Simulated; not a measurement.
Kinetic energies: the exact non-interacting value of the Kohn-Sham orbitals and orbital-free approximations, as 100 (|E| - |E exact|)/|E exact|, negative where the magnitude is too small. Species: Fe3+ [Ar] 3d5; Tb42+ [Ar] 3d5; Rf3+ [Rn] 5f14 7s1; Ac3+ [Rn]. All-electron calculation, non-relativistic Kohn-Sham, r2SCAN, spin-polarised, spherical densities, point nucleus; meta-GGA in the generalised Kohn-Sham scheme. Program: a radial shooting solver on a logarithmic mesh with Libxc functionals. Every spin shell is full or empty, so the densities are truly spherical. Functionals are evaluated on that one density, not self-consistently.

| functional | Fe3+ | Tb42+ | Rf3+ | Ac3+ |
|---|---|---|---|---|
| exact (hartree) | 1260.74 | 9868.36 | 34334.5 | 23720.6 |
| Thomas-Fermi | -6.52 | -5.69 | -4.22 | -4.44 |
| von Weizsacker | -47.80 | -55.83 | -67.59 | -65.83 |
| TF + vW | +45.68 | +38.48 | +28.19 | +29.73 |
| TF + vW/9 | -0.72 | -0.78 | -0.62 | -0.64 |
| TF + vW/5 | +3.92 | +3.15 | +2.26 | +2.39 |
| LC94 | +0.02 | -0.06 | +0.05 | +0.05 |
| APBEK | +0.12 | -0.01 | +0.06 | +0.07 |
| revAPBEK | +0.39 | +0.19 | +0.18 | +0.20 |
| Thakkar | -0.36 | -0.65 | -0.83 | -0.79 |
| Pearson | -1.28 | -1.17 | -0.75 | -0.78 |
| LKT | +25.22 | +20.72 | +14.44 | +15.31 |
| PG1 | +20.12 | +16.42 | +11.23 | +11.93 |
| DePristo-Kress | -0.05 | -0.18 | -0.19 | -0.18 |
| Ernzerhof | -0.27 | -0.38 | -0.44 | -0.45 |

Time and hardware: 4 timed runs behind this took 0.09 to 0.24 s of wall time each, on one thread (processor not recorded).
